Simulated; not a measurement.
Results at the PBE0-D4/def2-TZVP geometry: LUMO energy (ωB97M-V/def2-TZVPP) 0.21 eV; HOMO–LUMO gap (B3LYP/def2-TZVPP) 5.54 eV; HOMO energy (ωB97M-V/def2-TZVPP) -9.54 eV.

Each molecule was computed in one conformer, which needn't be the lowest.

Q: Which molecule gave them?
A. `B/C=C(\F)[SiH3]`
B. `CC[CH](O)[AlH2]`
C. `B[SiH](C)CO`
D. `CC(C)[O][AlH2]`

A: B. The others give `CC(C)[O][AlH2]`: 0.67, 6.51, -10.12; `B[SiH](C)CO`: -0.52, 4.42, -9.61; `B/C=C(\F)[SiH3]`: -0.37, 5.45, -10.43.

B3LYP here is the variant with VWN-RPA as its local correlation; programs differ in this.

Wall times of runs on species here: PBE0-D4/def2-TZVP vibrational analysis (2 runs), 2.5 to 4.1 min each. They ran on 4 threads of AMD EPYC 9B14 or Arm Neoverse V1. Shared hosts; development build.
